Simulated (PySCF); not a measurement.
Identify the unknown among the candidates.

All candidates are C6H14O2.

* Polarisability: 85.0 au [PBE0/def2-SVPD]
* 13C NMR: chemical shifts (computed TMS as zero) by class: 110.4 (1 C), 54.8 (2 C), 30.0 (1 C), 16.8 (2 C) ppm [GIAO PBE0/pcSseg-1]
* Rotational structure: rotational constants A, B, C: 2.207, 1.708, 1.234 GHz [PBE0-D3(BJ)/def2-SVP]
* Valence photoelectron: vertical ionisation energy: 9.39 eV [ΔSCF PBE0/def2-SVPD]
* Triplet: lowest triplet excitation (Tamm–Dancoff): 6.84 eV [TDA PBE0/def2-SVPD]
* 1H NMR: chemical shifts (computed TMS as zero) by class: 3.54 (1 H), 3.25 (6 H), 1.54 (1 H), 0.89 (6 H) ppm [GIAO PBE0/pcSseg-1]
* Dipole: 1.74 D [PBE0/def2-SVPD]
* UV, first state: lowest singlet excitation: 7.00 eV (177 nm, f = 0.028) [TDDFT PBE0/def2-SVPD]
* NMR, other nuclei: isotropic shieldings of nuclei other than C and H, by class: 281 (2 O) ppm [GIAO PBE0/pcSseg-1]

The electronic properties come from PySCF, for the isolated species, density fitting. Levels stand in brackets. The structure is a single PBE0-D3(BJ)/def2-SVP conformer in the gas phase; no vibrational or solvent corrections. NMR values are class means; diastereotopic atoms form classes of their own.

**Question.** Which candidate is it?
A. `C[C@H](CO)CCCO`
B. `C[C@H](O)CC(C)(C)O`
C. `COC(OC)C(C)C`
D. `CCCC(OC)OC`

**Answer.** C. It is `COC(OC)C(C)C`. Numbering: `[CH3:1][O:2][CH:3]([O:4][CH3:5])[CH:6]([CH3:7])[CH3:8]`. Its formula, C6H14O2, gives 0 degrees of unsaturation, so no ring and no π bond. 6 carbons fall into 4 classes; from least to most shielded: sp3 carbon bearing two oxygens [C3] (110.4 ppm), methoxy carbon [C1/C5] (54.8 ppm, 2 C), sp3 CH carbon [C6] (30.0 ppm), methyl carbon [C7/C8] (16.8 ppm, 2 C, up to 4.8 ppm apart in this geometry). Hydrogen classes from least to most shielded: 1 H on an sp3 carbon bearing two oxygens, C3 (3.54 ppm), 6 H on 2 methoxy carbons, C1/C5 (3.25 ppm, a mean of values up to 1.0 ppm apart in this geometry), 1 H on an sp3 CH carbon, C6 (1.54 ppm), 6 H on 2 methyl carbons, C7/C8 (0.89 ppm, a mean of values up to 0.9 ppm apart in this geometry). The other shieldings belong to: 281 ppm, ether oxygen [O2/O4]. The first electron is taken from the HOMO, whose largest Löwdin shares are 0.45 on an ether oxygen, 0.10 on an ether oxygen, 0.10 on the sp3 carbon bearing two oxygens and 0.08 on a methoxy carbon. The optimised geometry has point group C1 and is an asymmetric top.

The others, at the same levels:
- `C[C@H](O)CC(C)(C)O` fails: it has 6 carbon classes against 4; its computed 13C shifts are 72.0 (1 C), 65.1 (1 C), 49.8 (1 C), 35.0 (1 C), 29.4 (1 C), 25.8 (1 C) ppm, 1H shifts are 4.05 (1 H), 4.05 (1 H), 1.42 (1 H), 1.28 (3 H), 1.22 (3 H), 1.09 (3 H), 0.96 (1 H), 0.12 (1 H) ppm and lowest singlet excitation is 6.60 eV (188 nm, f = 0.010) (against 7.00 eV).
- `C[C@H](CO)CCCO` fails: it has 6 carbon classes against 4; its computed 13C shifts are 71.7 (1 C), 68.2 (1 C), 34.7 (1 C), 34.4 (1 C), 32.2 (1 C), 15.3 (1 C) ppm, 1H shifts are 3.96 (1 H), 3.61 (1 H), 3.51 (1 H), 3.48 (1 H), 2.22 (1 H), 1.47 (1 H), 1.34 (1 H), 1.29 (1 H), 1.12 (1 H), 0.97 (3 H), -0.19 (1 H), -0.52 (1 H) ppm and lowest singlet excitation is 6.80 eV (182 nm, f = 0.004) (against 7.00 eV).
- `CCCC(OC)OC` fails: it has 5 carbon classes against 4; its computed 13C shifts are 106.6 (1 C), 54.7 (2 C), 35.2 (1 C), 16.0 (1 C), 15.5 (1 C) ppm, 1H shifts are 3.87 (1 H), 3.24 (6 H), 1.38 (2 H), 1.29 (2 H), 0.87 (3 H) ppm and rotational constant A is 2.645 GHz (against 2.207 GHz).

Each candidate is one conformer, not necessarily the lowest. The conformers computed, where there is a choice (atom-mapped SMILES and torsion angles):
- `[CH3:1][O:2][CH:3]([O:4][CH3:5])[CH:6]([CH3:7])[CH3:8]`: C1–O2–C3–O4 -63°, O2–C3–O4–C5 157°, O2–C3–C6–C7 62°
- `[CH3:1][C@H:2]([OH:3])[CH2:4][C:5]([CH3:6])([CH3:7])[OH:8]`: C1–C2–C4–C5 -174°, C2–C4–C5–C6 -175°, H–O3–C2–C1 -162°, H–O8–C5–C4 174°
- `[CH3:1][CH2:2][CH2:3][CH:4]([O:5][CH3:6])[O:7][CH3:8]`: C1–C2–C3–C4 179°, C2–C3–C4–O5 61°, C3–C4–O5–C6 176°, C3–C4–O7–C8 -82°

The conformers of `C[C@H](CO)CCCO` aren't listed.

Wall times with 22 atoms in the input: PBE0/pcSseg-1 NMR shielding (4 runs), 36 to 74 s each; PBE0-D3(BJ)/def2-SVP geometry optimisation (2 runs), 3.1 to 4.7 min each; TDDFT PBE0/def2-SVPD (3 runs), 7.8 to 9.5 min each. They ran on one thread of Arm Neoverse N1 (where recorded). The times give a sense of scale, and aren't a controlled comparison. Some hosts were shared with other jobs.
